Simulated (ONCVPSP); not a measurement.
# u(r) = r·R(r): atom against pseudo-atom (nobelium (No))

Columns: radius, all-electron u(r) and pseudo u(r) of the 6p shell (level -29.29 eV) of nobelium in the configuration [Xe] 4f14 5d10 5f13 6s2 6p6 6d1 7s2; PBEsol, scalar-relativistic, ONCV scheme, ONCVPSP 4.0.1.

| r (bohr) | all-electron | pseudo |
| --- | --- | --- |
| 0.198 | 0.2895 | 0.0481 |
| 0.395 | -0.2851 | 0.1811 |
| 0.593 | -0.3998 | 0.3718 |
| 0.790 | 0.1786 | 0.5768 |
| 0.988 | 0.6755 | 0.7535 |
| 1.185 | 0.9112 | 0.8650 |
| 1.383 | 0.9517 | 0.8964 |
| 1.580 | 0.8837 | 0.8535 |
| 1.778 | 0.7682 | 0.7587 |
| 1.975 | 0.6421 | 0.6408 |
| 2.173 | 0.5224 | 0.5223 |
| 2.370 | 0.4180 | 0.4179 |
| 2.568 | 0.3300 | 0.3299 |
| 2.765 | 0.2585 | 0.2585 |
| 2.963 | 0.2010 | 0.2010 |
| 3.160 | 0.1557 | 0.1557 |
| 3.358 | 0.1199 | 0.1199 |
| 3.555 | 0.0922 | 0.0922 |
| 3.753 | 0.0706 | 0.0706 |
| 3.950 | 0.0540 | 0.0540 |
| 4.148 | 0.0412 | 0.0412 |
| 4.345 | 0.0314 | 0.0314 |
| 4.542 | 0.0238 | 0.0238 |
| 4.740 | 0.0181 | 0.0181 |
| 4.938 | 0.0137 | 0.0137 |
| 5.135 | 0.0104 | 0.0104 |

Task: How many radial nodes do the two functions have?

Result: The all-electron 6p function has n − l − 1 = 4 (the table is too coarse to show those close to the nucleus); the pseudo-wave has 0, since the states of the same l below it are removed with the core.

Task: At about which radius was the pseudo-wave matched?

Result: 2.25 bohr, where the columns begin to agree (steps of 0.20 bohr).

Task: Is the pseudo-wave norm-conserving?

Result: Yes: the ONCV scheme keeps the norm inside the radius equal to the all-electron one, which fixes the energy derivative of the logarithmic derivative at the level.

The ONCVPSP run behind this took 4.3 s on one thread (processor not recorded).
